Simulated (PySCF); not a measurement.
# Basis-set dependence of population analyses: `C=C[SiH2]CCl`

C3H7ClSi.
Structure used (PBE0-D3(BJ)/def2-SVP), in Å, numbered top down from 1:
```xyz
12
C3H7ClSi angstrom
C      0.7867    0.3101    2.2078
C      2.0293    0.6733    2.5456
Si     3.3736    1.0298    1.3031
C      4.9028   -0.0217    1.6940
Cl     5.4863    0.3842    3.3423
H      0.4818    0.2029    1.1606
H      0.0153    0.1031    2.9584
H      2.2805    0.7614    3.6107
H      2.8844    0.6900   -0.0713
H      3.7953    2.4627    1.3386
H      5.7268    0.1642    0.9897
H      4.6716   -1.0968    1.6771
```

PBE0 throughout (PySCF), one geometry, spherical d and f functions. One conformer (not necessarily the lowest) at the PBE0-D3(BJ)/def2-SVP geometry, without solvent, vibrations or thermal averaging. The first 7 of 10 kinds of atom are listed.

Mulliken charges (e):

| basis | functions | C1 | C2 | Si3 | C4 | Cl5 | H6 | H7 |
| --- | --- | --- | --- | --- | --- | --- | --- | --- |
| STO-3G | 40 | -0.166 | -0.251 | +0.644 | -0.280 | -0.171 | +0.075 | +0.081 |
| 6-31G | 67 | -0.312 | -0.433 | +0.738 | -0.808 | 0.000 | +0.166 | +0.169 |
| pcSseg-0 | 67 | -0.363 | -0.770 | +0.981 | -1.066 | -0.049 | +0.223 | +0.232 |
| 6-31G* | 92 | -0.360 | -0.318 | +0.510 | -0.658 | -0.070 | +0.178 | +0.180 |
| cc-pVDZ | 113 | -0.029 | -0.209 | +0.376 | -0.262 | -0.130 | +0.050 | +0.052 |
| def2-SVP | 113 | -0.063 | -0.282 | +0.507 | -0.276 | -0.168 | +0.058 | +0.062 |
| aug-cc-pVDZ | 186 | +0.631 | +0.476 | +0.160 | -0.017 | -0.130 | -0.405 | -0.333 |
| 6-311+G(2d,p) | 193 | -0.449 | -0.108 | +0.513 | -0.569 | -0.013 | +0.126 | +0.126 |
| def2-TZVP | 209 | -0.243 | -0.242 | +0.236 | -0.253 | -0.155 | +0.132 | +0.133 |
| cc-pVTZ | 256 | -0.235 | -0.219 | +0.282 | -0.222 | -0.161 | +0.121 | +0.128 |
| IGLO-III | 263 | -0.212 | -0.322 | +0.810 | -0.520 | -0.037 | +0.096 | +0.113 |

IAO charges (e):

```tsv
basis	functions	C1	C2	Si3	C4	Cl5	H6	H7
STO-3G	40	-0.251	-0.393	+0.764	-0.505	-0.085	+0.124	+0.134
6-31G	67	-0.274	-0.397	+0.639	-0.526	-0.105	+0.148	+0.155
pcSseg-0	67	-0.257	-0.407	+0.647	-0.542	-0.095	+0.141	+0.150
6-31G*	92	-0.258	-0.421	+0.754	-0.527	-0.104	+0.143	+0.149
cc-pVDZ	113	-0.264	-0.418	+0.748	-0.517	-0.105	+0.143	+0.149
def2-SVP	113	-0.255	-0.418	+0.764	-0.517	-0.096	+0.138	+0.145
aug-cc-pVDZ	186	-0.276	-0.423	+0.751	-0.520	-0.111	+0.147	+0.154
6-311+G(2d,p)	193	-0.275	-0.432	+0.782	-0.535	-0.106	+0.148	+0.154
def2-TZVP	209	-0.273	-0.435	+0.792	-0.539	-0.102	+0.147	+0.154
cc-pVTZ	256	-0.273	-0.431	+0.778	-0.535	-0.105	+0.148	+0.154
IGLO-III	263	-0.276	-0.434	+0.791	-0.540	-0.100	+0.148	+0.154
```

Hirshfeld charges (e):

```tsv
basis	functions	C1	C2	Si3	C4	Cl5	H6	H7
STO-3G	40	-0.060	-0.110	+0.396	-0.005	-0.198	+0.021	+0.026
6-31G	67	-0.072	-0.137	+0.298	-0.107	-0.091	+0.048	+0.051
pcSseg-0	67	-0.073	-0.135	+0.329	-0.111	-0.076	+0.041	+0.049
6-31G*	92	-0.069	-0.136	+0.293	-0.104	-0.095	+0.048	+0.051
cc-pVDZ	113	-0.074	-0.136	+0.318	-0.118	-0.069	+0.045	+0.050
def2-SVP	113	-0.076	-0.137	+0.323	-0.122	-0.059	+0.045	+0.050
aug-cc-pVDZ	186	-0.084	-0.148	+0.325	-0.139	-0.054	+0.048	+0.053
6-311+G(2d,p)	193	-0.080	-0.148	+0.325	-0.134	-0.058	+0.048	+0.052
def2-TZVP	209	-0.080	-0.145	+0.320	-0.133	-0.060	+0.048	+0.052
cc-pVTZ	256	-0.080	-0.142	+0.320	-0.131	-0.062	+0.047	+0.052
IGLO-III	263	-0.084	-0.145	+0.320	-0.137	-0.045	+0.047	+0.052
```

ESP-fitted charges (e):

```tsv
basis	functions	C1	C2	Si3	C4	Cl5	H6	H7
STO-3G	40	-0.299	-0.079	+0.391	-0.166	-0.211	+0.117	+0.115
6-31G	67	-0.367	-0.219	+0.433	-0.359	-0.172	+0.174	+0.178
pcSseg-0	67	-0.373	-0.250	+0.496	-0.416	-0.163	+0.179	+0.184
6-31G*	92	-0.353	-0.224	+0.446	-0.445	-0.130	+0.167	+0.174
cc-pVDZ	113	-0.334	-0.207	+0.421	-0.430	-0.114	+0.157	+0.164
def2-SVP	113	-0.318	-0.216	+0.435	-0.432	-0.104	+0.152	+0.159
aug-cc-pVDZ	186	-0.390	-0.202	+0.463	-0.484	-0.113	+0.176	+0.181
6-311+G(2d,p)	193	-0.400	-0.217	+0.470	-0.509	-0.107	+0.182	+0.188
def2-TZVP	209	-0.393	-0.202	+0.456	-0.467	-0.109	+0.178	+0.184
cc-pVTZ	256	-0.377	-0.202	+0.454	-0.458	-0.112	+0.172	+0.178
IGLO-III	263	-0.373	-0.221	+0.484	-0.551	-0.079	+0.170	+0.180
```

Q: Which scheme is steadiest as the basis changes?

A: Largest range over the bases for any column: Hirshfeld 0.15 e, IAO 0.15 e, ESP-fitted 0.39 e, Mulliken 1.25 e. Hirshfeld and IAO charges move least and Mulliken charges most, counted in e. Without the minimal STO-3G basis the ranges are Hirshfeld 0.05, IAO 0.15, ESP-fitted 0.19, Mulliken 1.25 e.

Q: How much do the charges still move between the two largest bases, cc-pVTZ and IGLO-III?

A: At most, over all atoms: Mulliken 0.528 e, IAO 0.013 e, Hirshfeld 0.017 e, ESP-fitted 0.093 e.

Q: What do the same runs give for the total energy, the frontier levels and the dipole moment?

A: 
| basis | energy (Eh) | HOMO (eV) | LUMO (eV) | μ (D) |
| --- | --- | --- | --- | --- |
| STO-3G | -858.0405 | -5.88 | 3.16 | 2.22 |
| 6-31G | -867.6610 | -7.76 | -0.20 | 2.07 |
| pcSseg-0 | -866.6422 | -7.97 | -0.44 | 2.14 |
| 6-31G* | -867.7344 | -7.72 | -0.26 | 1.85 |
| cc-pVDZ | -867.7827 | -7.77 | -0.39 | 1.66 |
| def2-SVP | -867.4542 | -7.77 | -0.44 | 1.58 |
| aug-cc-pVDZ | -867.7938 | -7.88 | -0.69 | 1.70 |
| 6-311+G(2d,p) | -867.8326 | -7.90 | -0.72 | 1.70 |
| def2-TZVP | -867.8439 | -7.87 | -0.65 | 1.64 |
| cc-pVTZ | -867.8505 | -7.86 | -0.59 | 1.66 |
| IGLO-III | -867.8440 | -7.84 | -0.67 | 1.50 |

The dipole is fixed by the density alone, so its range of 0.72 D shows that the density itself changes with the basis, not only its division among atoms.

Run times: 11 timed runs behind this (inputs of 12 atoms) needed 3 to 32 s of wall time each (median 9.2 s), on one thread of Arm Neoverse V2. Among them: PBE0/STO-3G NMR shielding, 3 s; PBE0/6-31G NMR shielding, 5.8 s; PBE0/def2-SVP NMR shielding, 8 s; PBE0/6-311+G(2d,p) NMR shielding, 18 s; PBE0/def2-TZVP NMR shielding, 22 s; PBE0/cc-pVTZ NMR shielding, 32 s. Each time covers all that its run computed. The hosts were shared, so the times are rough.
